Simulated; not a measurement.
Reactions of CH5ClOSSi, SMILES `CO[SiH](S)Cl`.

Program: an electronic-structure code. Geometries: PBE0-D4/def2-TZVP. ΔE: electronic, gas phase. CCSD(T)/CBS is the MP2 limit (def2-TZVPP, def2-QZVPP) plus CCSD(T) − MP2 in def2-TZVPP, frozen cores. This one scheme is used for every species. Functionals use def2-TZVPP. Elements past krypton have def2 core potentials. For Br, Sb, Sn, Te outer-core shells are correlated without core-valence functions, which leaves a few kJ/mol of doubt a bond. Scalar relativity is left out up to krypton. Each species was taken in one conformer, which may not be the lowest.

```
                                                                      reaction  MP2/CBS(def2) (kJ/mol)  ωB97X-V (kJ/mol)  r2SCAN-D4 (kJ/mol)  ωB97M-V (kJ/mol)
         `CO[SiH](S)Cl` + `C=C(C)C(C)=O` → `C[SiH](S)Cl` + methyl methacrylate                      46                36                  32                38
                        `CO[SiH](S)Cl` + `CCCCCCC` → `CO[SiH2]Cl` + `CCCCCCCS`                     115               111                 118               113
         `CO[SiH](S)Cl` + `[CH3][Zn][CH2]O` → `OC[SiH](S)Cl` + `C[O][Zn][CH3]`                      29                27                  30                32
                     `CO[SiH](S)Cl` + `CCC[TeH]` → `CC[SiH](Cl)OC` + `SC[TeH]`                      75                70                  72                69
`CO[SiH](S)Cl` + `[OH][SnH]([Cl])[Cl]` → `C[O][SnH]([Cl])[Cl]` + `O[SiH](S)Cl`                      -3                 0                  -2                 0
      `CO[SiH](S)Cl` + `B1C[SiH2][SiH2]1` → `CO[SiH2]S` + `ClC1B[SiH2][SiH2]1`                     190               179                 186               184
                       `CO[SiH](S)Cl` + `O[Si]Br` → `CO[SiH](O)S` + `Cl[Si]Br`                      14                16                  11                14
      `CO[SiH](S)Cl` + `[SiH3][O][SbH2]` → `CO[SiH](Cl)O[SiH3]` + `[SH][SbH2]`                    -111              -107                -110              -110
```

**Question.** Give the CCSD(T)/CBS values in the same order. (Best estimate.)

**Answer.** The program gave: 45, 112, 28, 73, -3, 183, 11, -111 kJ/mol.

Largest T1 diagnostic: 0.015, for `C[O][Zn][CH3]`.

Wall-clock times of runs on species here (3 to 24 atoms): PBE0-D4/def2-TZVPP single point (25 runs), 1.1 to 38 s each on 2 to 4 threads, plus one NVIDIA H100 GPU for 5 of the runs; B97M-V/def2-TZVPP single point (18 runs), 2.8 to 22 s each on 2 to 4 threads, plus one NVIDIA H100 GPU for 3 of the runs; MP2/def2-QZVPP single point (20 runs), 5.5 to 46 s each on 2 to 4 threads, plus one NVIDIA H100 GPU for 6 of the runs; PBE0-D4/def2-TZVP vibrational analysis (14 runs), 12 s to 3.8 min each on 2 to 4 threads, plus one NVIDIA H100 GPU for 3 of the runs. They ran on various AMD EPYC and Arm Neoverse processors (where recorded). Some hosts and some GPUs were shared with other jobs. The program was a development build.
